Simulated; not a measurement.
Intended: CHOS (SMILES O=C=[SH+]), charge +1, singlet, geometry from GFN2-xTB, PBE0/6-31G.

The input:
Input:
```yaml
crystal:
  periodic: [false, false, false]
  atoms:
    - {symbol: O, position_ang: [1.65943916, -0.41995957, 0.20770173]}
    - {symbol: C, position_ang: [0.57320951, -0.15369142, 0.08329200]}
    - {symbol: S, position_ang: [-0.95546310, 0.29395335, -0.18938823]}
    - {symbol: H, position_ang: [-1.42736083, -0.42142851, 0.86884578]}
basis:
  gaussian:
  orbitals: 6-31G
hamiltonian:
  xc: pbe0
total_charge: 1
```

Output, abridged:

```
Error: YAML parse error: error: line 9 column 11: `gaussian:` is empty; name the basis at `orbitals`, or remove the key
  --> <input>:9:11
   |
 7 |     - {symbol: H, position_ang: [-1.42736083, -0.42142851, 0.86884578]}
 8 | basis:
 9 |   gaussian:
   |           ^ `gaussian:` is empty; name the basis at `orbitals`, or remove the key
10 |   orbitals: 6-31G
11 | hamiltonian:
   |
```

### Question
Diagnose this run.

### Answer
The block under gaussian lost its indent. The program stops before any SCF cycle: `Error: YAML parse error: error: line 9 column 11: 'gaussian:' is empty; name the basis at 'orbitals', or remove the key`. Mend: indent orbitals under gaussian.
Input:
```diff
   gaussian:
-  orbitals: 6-31G
+    orbitals: 6-31G
 hamiltonian:
```
The mended run converges to -511.39378 Eh.
